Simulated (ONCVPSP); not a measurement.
Plane-wave convergence, ONCV potential for germanium

| Property | Result |
| --- | --- |
| Element | Ge (Z = 32) |
| Generator | ONCVPSP 4.0.1 |
| Type | optimised norm-conserving Vanderbilt (ONCV) |
| Functional | PW91 |
| Relativity | scalar-relativistic |
| Frozen core | [Ar] |
| Valence charge | 14 |
| Reference configuration | 3d10 4s2 4p1.75 (charge +0.25) |
| Partial waves | 4s: rc 1.45 bohr, ncon 4, nbas 7, qcut 3.9 1/bohr, 3 projectors, debl 1.6 Ha; 4p: rc 1.70 bohr, ncon 4, nbas 8, qcut 3.9 1/bohr, 2 projectors, debl 1 Ha; 3d: rc 0.85 bohr, ncon 3, nbas 8, qcut 15.4 1/bohr, 2 projectors, debl 3.1 Ha |
| Local potential | polynomial inside 0.55 bohr (lpopt 5, dvloc0 6 Ha) |
| Core correction | Teter function, fcfact 3.5, rcfact 1.5 |

Task: For each optimised wave give the share of its norm inside rc, the residual kinetic energy above qcut (Ha) and the cutoffs (Ha) for errors of 10, 1, 0.1 and 0.01 mHa per electron.

Result:

```
         wave  norm inside rc  residual KE  10 mHa  1 mHa  0.1 mHa  0.01 mHa
           4s           0.203      2.0e-03     5.7    9.5     45.5      61.7
s projector 2           0.144      1.5e-02    14.0   66.8     81.6     102.1
s projector 3           0.090      3.2e-02    17.1   65.0    105.3     126.9
           4p           0.158      5.7e-04     1.9    6.7     16.3      49.1
p projector 2           0.164      3.5e-03     3.2   34.5     88.7     102.2
           3d           0.697      1.7e-04    93.1  107.3    148.4     493.9
d projector 2           0.039      5.5e-05    80.9  100.6    115.0     192.0
```

The occupied waves need 107 Ha and 148 Ha for 1 and 0.1 mHa. Note: ghosts flagged at negative energy: s at -256.3 eV, s at -163.1 eV, p at -25.2 eV; GHOST(+) flags only above 600 eV. A true bound ghost makes a file unfit for plane-wave use. 1 of 4 tests not solved or not reliable.

Cost: the ONCVPSP run behind this took 4.3 s of wall time on one thread (processor not recorded).
